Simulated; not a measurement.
Species: Tl IV. Configuration: [Xe] 4f14 5d9.75 6p0.25 (fractional occupations, a model configuration).

Calculated with a radial shooting solver on a logarithmic mesh with Libxc functionals: Dirac Kohn-Sham, PBE, spin-unpolarised, spherical densities, point nucleus; open shells fill j = l - 1/2 first.

Energy parts (hartree):
total: -20286.6349
kinetic: 23517.8992
electron-nucleus: -51186.1171
Hartree: 7762.6470
exchange-correlation: -381.0640

Orbitals (lengths in bohr, moments of r in powers of bohr; r(max) is where P^2 peaks):
| orbital | occ. | eigenvalue (hartree) | r(max) | <r^2> | <r> | <1/r> |
|---|---|---|---|---|---|---|
| 1s1/2 | 2 | -3142.858 | 0.01002 | 0.0003686 | 0.01631 | 99.55 |
| 2s1/2 | 2 | -560.0196 | 0.05834 | 0.005545 | 0.06805 | 24.56 |
| 2p1/2 | 2 | -537.5141 | 0.04279 | 0.003911 | 0.05589 | 24.49 |
| 2p3/2 | 4 | -461.5888 | 0.05039 | 0.005095 | 0.06469 | 19.69 |
| 3s1/2 | 2 | -134.5161 | 0.1642 | 0.03596 | 0.1770 | 9.006 |
| 3p1/2 | 2 | -124.3897 | 0.1530 | 0.03273 | 0.1674 | 8.913 |
| 3p3/2 | 4 | -107.5098 | 0.1684 | 0.03909 | 0.1835 | 7.658 |
| 3d3/2 | 4 | -90.84448 | 0.1309 | 0.02987 | 0.1595 | 7.557 |
| 3d5/2 | 6 | -87.24068 | 0.1351 | 0.03160 | 0.1644 | 7.276 |
| 4s1/2 | 2 | -30.90065 | 0.3694 | 0.1731 | 0.3914 | 3.819 |
| 4p1/2 | 2 | -26.54109 | 0.3672 | 0.1760 | 0.3931 | 3.708 |
| 4p3/2 | 4 | -22.43717 | 0.3985 | 0.2077 | 0.4274 | 3.274 |
| 4d3/2 | 4 | -15.33487 | 0.3903 | 0.2170 | 0.4333 | 3.075 |
| 4d5/2 | 6 | -14.56936 | 0.3998 | 0.2281 | 0.4444 | 2.976 |
| 4f5/2 | 6 | -5.40235 | 0.3558 | 0.2593 | 0.4644 | 2.625 |
| 4f7/2 | 8 | -5.23331 | 0.3603 | 0.2666 | 0.4709 | 2.587 |
| 5s1/2 | 2 | -5.92803 | 0.8089 | 0.8631 | 0.8774 | 1.572 |
| 5p1/2 | 2 | -4.46559 | 0.8504 | 0.9978 | 0.9405 | 1.448 |
| 5p3/2 | 4 | -3.72044 | 0.9282 | 1.204 | 1.033 | 1.289 |
| 5d3/2 | 4 | -1.71782 | 1.091 | 1.980 | 1.309 | 1.000 |
| 5d5/2 | 5.75 | -1.63201 | 1.123 | 2.115 | 1.352 | 0.9646 |
| 6p1/2 | 0.25 | -0.98514 | 2.232 | 7.094 | 2.517 | 0.5047 |
| 6p3/2 | 0 | -0.89441 | 2.452 | 8.384 | 2.739 | 0.4598 |

The highest occupied level is 6p1/2 at -26.807 eV. The density falls to 0.001 e/bohr^3 at r = 3.34 bohr. Summed over all electrons, <r^2> = 38.49 bohr^2, which gives a Langevin (diamagnetic) susceptibility term of -30.5 x 10^-6 cm^3/mol.

Time and hardware: the calculation behind this took 0.24 s of wall time on one thread (processor not recorded).
